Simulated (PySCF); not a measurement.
**Computed vibrations of [Gd(C4H4)H2]−**

[Gd(C4H4)H2]− (singlet in the valence; each metal's 4f electrons, 7 of them, lie in its core potential, out of spins and levels). PySCF 2.14.0, RKS PBE0, Gd lcecp-1-SVP with ECP53, C def2-SVP, H def2-SVP; non-relativistic Hamiltonian with scalar-relativistic core potentials where named; density fitting; no spin-orbit coupling. Central differences of gradients.

```xyz
11

Gd    0.0000    0.0000   -0.5609
C     0.7286    0.7243    1.7599
C    -0.7286    0.7243    1.7599
C    -0.7286   -0.7243    1.7599
C     0.7286   -0.7243    1.7599
H     1.5009    1.4874    1.8779
H    -1.5009    1.4874    1.8779
H    -1.5009   -1.4874    1.8779
H     1.5009   -1.4874    1.8779
H     1.8473    0.0000   -1.7232
H    -1.8473    0.0000   -1.7232
```

Run from Python with OMP_NUM_THREADS=2. Where DIIS fails, smearing, a level shift and second-order steps follow.
It took 2.8 min on 2 threads of Arm Neoverse V1 (shared host).

**Question.** What are the harmonic wavenumbers and infrared intensities?

**Answer.** Modes are labelled in C2v; negative numbers are unstable modes, those under 60 cm⁻¹ near the noise; a finer grid moves soft modes by up to 10 cm⁻¹.
```json
{"cm⁻¹": "-207", "km/mol": "–", "symmetry": "b1"}
{"cm⁻¹": "-84", "km/mol": "–", "symmetry": "a2"}
{"cm⁻¹": "162", "km/mol": "660.7", "symmetry": "b2"}
{"cm⁻¹": "257", "km/mol": "27.6", "symmetry": "b1"}
{"cm⁻¹": "306", "km/mol": "15.2", "symmetry": "b2"}
{"cm⁻¹": "310", "km/mol": "0.3", "symmetry": "a1"}
{"cm⁻¹": "376", "km/mol": "35.1", "symmetry": "b1"}
{"cm⁻¹": "389", "km/mol": "109.8", "symmetry": "b2"}
{"cm⁻¹": "468", "km/mol": "389.0", "symmetry": "a1"}
{"cm⁻¹": "634", "km/mol": "0.0", "symmetry": "a2"}
{"cm⁻¹": "714", "km/mol": "190.7", "symmetry": "a1"}
{"cm⁻¹": "739", "km/mol": "0.0", "symmetry": "a2"}
{"cm⁻¹": "916", "km/mol": "54.0", "symmetry": "b2"}
{"cm⁻¹": "924", "km/mol": "38.2", "symmetry": "b1"}
{"cm⁻¹": "947", "km/mol": "0.0", "symmetry": "a2"}
{"cm⁻¹": "960", "km/mol": "0.3", "symmetry": "a1"}
{"cm⁻¹": "1138", "km/mol": "758.0", "symmetry": "b1"}
{"cm⁻¹": "1167", "km/mol": "0.0", "symmetry": "a2"}
{"cm⁻¹": "1193", "km/mol": "610.8", "symmetry": "a1"}
{"cm⁻¹": "1266", "km/mol": "0.7", "symmetry": "a1"}
{"cm⁻¹": "1285", "km/mol": "1.6", "symmetry": "a1"}
{"cm⁻¹": "1347", "km/mol": "8.4", "symmetry": "b2"}
{"cm⁻¹": "1350", "km/mol": "20.3", "symmetry": "b1"}
{"cm⁻¹": "3205", "km/mol": "0.0", "symmetry": "a2"}
{"cm⁻¹": "3221", "km/mol": "15.7", "symmetry": "b2"}
{"cm⁻¹": "3222", "km/mol": "16.9", "symmetry": "b1"}
{"cm⁻¹": "3249", "km/mol": "1.2", "symmetry": "a1"}
```

**Question.** Is this a minimum?

**Answer.** No: 2 unstable; the lowest moves the atoms so:
```
Gd   0.02  0.00  0.00
C   -0.04  0.03 -0.13
C   -0.04 -0.03  0.13
C   -0.04  0.03  0.13
C   -0.04 -0.03 -0.13
H   -0.07  0.00  0.24
H   -0.07  0.00 -0.24
H   -0.07  0.00 -0.24
H   -0.07  0.00  0.24
H   -0.28  0.00 -0.51
H   -0.28  0.00  0.51
```

An lcecp potential fixes the number of 4f electrons, so in runs with it no electron can move into or out of that shell.
